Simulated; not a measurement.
Reactions of CH5B2F, SMILES `BB(C)F`.

Gas-phase electronic energies from the program, PBE0-D4/def2-TZVP geometries. CBS: MP2 limit from def2 TZ/QZ plus the TZ coupled-cluster correction, frozen cores. This one scheme is used for every species. Functionals use def2-TZVPP. def2 core potentials past Kr. For Br, Sb, Se outer-core shells are correlated without core-valence functions, which leaves a few kJ/mol of doubt a bond. Scalar relativity is left out up to krypton. Each species was taken in one conformer, which may not be the lowest. Close contacts that the SMILES don't draw, and that count in the energies: Br···B 2.28 Å in `BC(F)Br`.

```
                                                     reaction  ωB97M-V (kJ/mol)  PBE-D4 (kJ/mol)  r2SCAN-D4 (kJ/mol)  HF/CBS(def2) (kJ/mol)  CCSD(T)/CBS(def2) (kJ/mol)
       `BB(C)F` + `[NH2][AlH][OH]` → `B[O][AlH][NH2]` + `CBF`              -173             -162                -169                   -185                        -169
                        `BB(C)F` + `BCOC` → `BCB(B)F` + `COC`               -12              -14                 -14                    -10                         -15
        `BB(C)F` + `N[Si]1(O)CN1` → `B[Si]1(O)CN1` + `CB(N)F`               -66              -81                 -73                    -56                         -66
                  `BB(C)F` + `CC(F)Br` → `CB(C)F` + `BC(F)Br`               -86              -93                 -91                    -53                         -80
`BB(C)F` + `[AlH2][S][AlH2]` → `C[B](F)[AlH2]` + `B[S][AlH2]`                62               50                  63                     76                          62
                     `BB(C)F` + `C[SeH]` → `C[Se]B(C)F` + BH₃               -90              -86                 -91                    -81                         -94
                            `BB(C)F` + `CC` → `BB(C)CC` + H–F               141              133                 141                    168                         134
       `BB(C)F` + `[SiH3][SbH2]` → `[BH2][SbH][SiH3]` + `CBF`               -40              -40                 -41                    -35                         -48
                        `BB(C)F` + `BNC` → `BN(C)B(C)F` + BH₃              -112              -93                -105                   -116                        -113
              `BB(C)F` + `[SiH3]SCS` → `CB(F)[SiH3]` + `BSCS`               -47              -61                 -55                    -34                         -48
```

Largest T1 diagnostic: 0.015, for `[BH2][SbH][SiH3]`.

Wall-clock times of runs on species here (2 to 15 atoms): PBE-D4/def2-TZVPP single point (29 runs), 0.2 to 4.6 s each on 2 to 4 threads; PBE0-D4/def2-TZVPP single point (29 runs), 0.15 to 6 s each on 2 to 4 threads; B97M-V/def2-TZVPP single point (27 runs), 0.45 to 18 s each on 2 to 4 threads; wB97M-V/def2-TZVPP single point (29 runs), 0.55 to 22 s each on 2 to 4 threads; CCSD(T)/def2-TZVPP single point (29 runs), 0.25 s to 19 min each on 2 to 4 threads, plus one NVIDIA H100 GPU for one of the runs; PBE0-D4/def2-TZVP vibrational analysis (27 runs), 1.2 s to 5.4 min each on 2 to 4 threads. They ran on various AMD EPYC and Arm Neoverse processors (where recorded). Some hosts and some GPUs were shared, so the times are rough. The program was a development build.
